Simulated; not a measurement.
Input:

Input:
```yaml
crystal:
  periodic: [false, false, false]
  atoms:
    - {symbol: N, position_ang: [0.30253959, 0.38331969, 0.41493836]}
    - {symbol: H, position_ang: [-0.31798079, -0.44116098, 0.28484677]}
    - {symbol: H, position_ang: [-0.14763386, 1.18713332, -0.00740082]}
    - {symbol: H, position_ang: [1.16712522, 0.20962552, -0.08453658]}
    - {symbol: H, position_ang: [-1.03888169, -1.34399016, -0.59596830]}
basis:
  gaussian:
    orbitals: def2-TZVP
hamiltonian:
  xc: b3lyp
  dispersion: d3bj
magnetization: {spin_polarized: true, initial_magnetization: 1}
relax: {f_tol: 0.002, max_steps: 150}
```

Problem. Which total energy does the run end on?

Solution. -57.09065 Eh (B3LYP-D3(BJ)/def2-TZVP). The basis has 55 functions.
